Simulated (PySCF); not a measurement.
```xyz
5

Ni     0.0466    -0.1117    -0.1213
O     -1.3859    -1.0588    -0.0850
H     -2.3055    -0.8533     0.1072
O      1.3186     1.0267    -0.3122
H      1.6516     1.5200    -1.0676
```

Charge 0, multiplicity 3.

Question: Give the Mulliken and meta-Löwdin atomic charges from B3LYP-D3(BJ)/def2-TZVP // r2SCAN-D4/def2-SVP in PySCF 2.14.0.

Answer: 
```
atom  Mulliken (e)  meta-Löwdin (e)
----  ------------  ---------------
Ni1           0.70             1.05
O2           -0.67            -0.88
H3            0.32             0.35
O4           -0.67            -0.88
H5            0.32             0.35
```
